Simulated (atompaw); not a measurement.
## PBE PAW (atompaw) dataset for thorium, scalar-relativistic all-electron reference.

thorium, PAW, made with atompaw 4.2.0.5 (PBE, scalar-relativistic). Core [Xe] 4f14, reference 5d10 5f0 6s2 6p6 6d2 7s1 7p0 (charge +1). Waves: 6s (bound): rc 2.26 bohr; 7s (bound): rc 2.62 bohr; 6p (bound): rc 3.08 bohr; 7p (bound, empty): rc 3.08 bohr; 5d (bound): rc 1.76 bohr; 6d (bound): rc 3.08 bohr; 5f (bound, empty): rc 3.08 bohr; 5f channel at 0.75 Ry: rc 3.08 bohr. Local part: troulliermartins scheme with l = 4 at 0.5 Ry, radius 2.36 bohr. Core correction: smooth core density matched at 2.88 bohr. Augmentation charge: besselshape compensation charge, radius 2.98 bohr; PAW radius 3.08 bohr; waves and projectors: custom polynom2 7 10 vanderbiltortho.

Poles of the logarithmic derivatives, all-electron (AE) and pseudo (PS). s: poles at -3.8, 2.0 (AE) and -3.8, 2.3 (PS) Ry. p: poles at -1.9, 3.7 (AE) and -1.9, 0.2, 4.4 (PS) Ry. d: poles at 0.3 (AE) and 1.1, 3.0 (PS) Ry. f: poles at -0.6, 3.3 (AE) and -0.6, 4.3 (PS) Ry. Test radius 3.08 bohr.

* Cutoffs needed: 80 Ry and 230 Ry (the cutoffs (Ry, on a coarse ladder) from which the occupation-weighted sum of valence levels, in a spherical-Bessel basis at the reference potential, stays within 10 and 1 mRy of its value at 400 Ry)
* Ghost test: ghost state, extra bound levels that the all-electron valence spectrum of the same l lacks: s at -11.5 eV; a true bound ghost makes a file unfit for plane-wave use (spherical-Bessel basis up to 400 Ry, 20 bohr box)
* Lowest eigenvalue of the overlap operator: 0.37 (s channel)
* Overlap eigenvalues printed by atompaw (projector basis): 0.267, 2.28, 2.82, 18.8, 169, 296, 9.46e+03, 2.52e+05
* Share of each valence orbital outside the PAW sphere: 6s 1 %, 7s 72 %, 6p 4 %, 7p 91 %, 5d 0 %, 6d 38 %, 5f 5 %

Time and hardware: the atompaw run behind this needed 9.4 s of wall time on one thread (processor not recorded).
